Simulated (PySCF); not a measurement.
The PySCF input:
```python
from pyscf import gto, scf, dft

mol = gto.Mole()
mol.atom = '''
    Cl    1.93825069    1.04882747    0.02645322
    C     0.45458217    0.24089651    0.00614659
    C     0.46445102   -1.19249117   -0.00999275
    C    -0.76461497   -1.66688391   -0.02461017
    C    -2.01873151   -1.25018804   -0.02933668
    C    -1.96135740    0.16892572   -0.01285265
    C    -0.78457867    0.88006295    0.00404910
    H     1.38960991   -1.74343539   -0.00926089
    H    -2.94210276   -1.79994508   -0.04250556
    H    -2.92020087    0.67064053   -0.01439491
    H    -0.81607190    1.96074060    0.01603603
'''
mol.basis = 'sto-3g'
mol.charge = 1
mol.spin = 2
mol.verbose = 4
mol.build()

mf = dft.UKS(mol)
mf.xc = 'lda,vwn'
mf.kernel()
```

**Question.** What total energy does PySCF with SVWN5/STO-3G give?

**Answer.** -679.3456 Eh

**Question.** Give the nuclear repulsion energy at the level SVWN5/STO-3G.

**Answer.** 308.4719 Eh

**Question.** Predict the <S^2> from SVWN5/STO-3G.

**Answer.** 2.003

**Question.** What energy does SVWN5/STO-3G give for the highest occupied spin-up orbital?

**Answer.** -9.06 eV

These values belong to the triplet cation that the input sets. Its highest occupied spin-up orbital (-0.333 Eh) lies above the lowest empty spin-down one (-0.414 Eh), a sign that the singlet, which wasn't run here, may be lower in energy.
